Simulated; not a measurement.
The numbers below are computed, except where a source is named.
Species: Fr IV. Configuration: [Hg] 6p4. Level of theory: scalar-relativistic Kohn-Sham, PBE, spin-polarised, spherical densities, point nucleus; open shells are filled with parallel spins first (spin-orbit coupling, left out, can overturn this in heavy ions) (a radial shooting solver on a logarithmic mesh with Libxc functionals).

Unscreened Slater integrals over Kohn-Sham orbitals (cm^-1). They are taken over the spin-up orbitals. Empty in this configuration: 7s.

integral    value
F0(6p,6p)   95406
F2(6p,6p)   52662
F0(6p,6s)  103500
G1(6p,6s)   65535
F0(6p,5d)  115790
F2(6p,5d)   38996
G1(6p,5d)   12950
G3(6p,5d)   11910
F0(6p,7s)   63932
G1(6p,7s)  7673.2
F0(6s,6s)  115330
F0(6s,5d)  135520
G2(6s,5d)   25526
F0(6s,7s)   65936
G0(6s,7s)  3719.5
F0(5d,5d)  191520
F2(5d,5d)  101350
F4(5d,5d)   68567
F0(5d,7s)   69733
G2(5d,7s)  3652.1
F0(7s,7s)   53807

Derived for the open shells (J is the average intra-shell exchange parameter used in DFT+U). 6p: J = F2/5 = 10530 cm^-1.

Time and hardware: the run behind this needed 0.34 s (wall time) on one thread (processor not recorded).
